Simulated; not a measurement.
Results of a calculation; reference values are marked as such.
All-electron atom: Ac71+ in [Ar]. Code: a radial shooting solver on a logarithmic mesh with Libxc functionals. Model: non-relativistic Kohn-Sham, LDA (Slater exchange, Perdew-Wang correlation), spin-unpolarised, spherical densities, point nucleus; relativity is left out, which matters for an element this heavy. Some entries of the table are withheld. Estimate them.

orbital  occ.  eigenvalue (hartree)  r(max) (bohr)  <r^2> (bohr^2)
1s          2             -3658.280            (1)       0.0003861
2s          2                   (2)        0.06085        0.005820
2p          6             -783.0467        0.04709             (3)
3s          2             -326.4156            (4)         0.03132
3p          6             -319.4387         0.1478         0.02813
3d          0             -308.4748         0.1136         0.02059
4s          0                   (5)         0.3092          0.1045

Answer. 
(1) 1s r(max) (bohr): 0.01129
(2) 2s eigenvalue (hartree): -800.6377
(3) 2p <r^2> (bohr^2): 0.004270
(4) 3s r(max) (bohr): 0.1585
(5) 4s eigenvalue (hartree): -175.6405

Run time: the calculation behind this took 0.08 s (wall time) on one thread (processor not recorded).
